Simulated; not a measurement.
CH₆ClOSbSi, SMILES `C[O][Sb]([SiH3])[Cl]`. Total charge 0; spin multiplicity 1. Sb: def2 effective core potential.

```xyz
11

C    -1.487    0.476   -1.663
O    -0.903    0.155   -0.420
Sb    0.561   -1.147   -0.376
Si    1.056   -0.456    2.073
Cl    2.289    0.252   -1.208
H    -2.410    1.027   -1.465
H    -1.740   -0.415   -2.252
H    -0.825    1.112   -2.262
H     2.370   -1.029    2.466
H     1.088    1.024    2.137
H     0.001   -0.998    2.970
```

Q: What are the harmonic wavenumbers in cm⁻¹ at PBE0-D4/def2-TZVP (finite differences of forces, unscaled)? (Estimate.)

A: the program gave: 62, 77, 92, 100, 108, 194, 246, 305, 346, 476, 479, 563, 839, 927, 932, 1098, 1174, 1191, 1470, 1485, 1499, 2215, 2232, 2254, 2999, 3066, 3108.

Q: Is this a minimum?

A: Yes, all 27 modes are real.

Q: Give the ideal-gas thermochemistry at 298.15 K and 1 bar (rigid rotor, harmonic oscillator; point group C1, symmetry number 1).

A: Zero-point energy 176.7 kJ/mol; H(298) − E = 203.8 kJ/mol; entropy 414.5 J/(mol·K), of which translation 176.1, rotation 122.0, vibration 116.4; G(298) − E = 80.2 kJ/mol. Modes under 100 cm⁻¹ are hindered rotations or soft bends, so the harmonic entropy is rough.

Q: And at 400, 500, 600, 800 and 1000 K?

A: 
```json
{"T (K)": "400", "H − E (kJ/mol)": "217.8", "S (J/mol/K)": "454.8", "G − E (kJ/mol)": "35.9"}
{"T (K)": "500", "H − E (kJ/mol)": "233.2", "S (J/mol/K)": "489.1", "G − E (kJ/mol)": "-11.4"}
{"T (K)": "600", "H − E (kJ/mol)": "249.9", "S (J/mol/K)": "519.6", "G − E (kJ/mol)": "-61.8"}
{"T (K)": "800", "H − E (kJ/mol)": "286.7", "S (J/mol/K)": "572.3", "G − E (kJ/mol)": "-171.2"}
{"T (K)": "1000", "H − E (kJ/mol)": "326.8", "S (J/mol/K)": "617.1", "G − E (kJ/mol)": "-290.2"}
```

Q: Rotational constants (cm⁻¹)?

A: 0.05865, 0.04796, 0.03604.

Wall-clock times of runs on this molecule (11 atoms): PBE0-D4/def2-TZVP relaxation, 48 s; PBE0-D4/def2-TZVP vibrational analysis, 2.8 min. They ran on 4 threads of Intel Xeon Platinum 8488C. The hosts were shared with other jobs. The program was a development build.
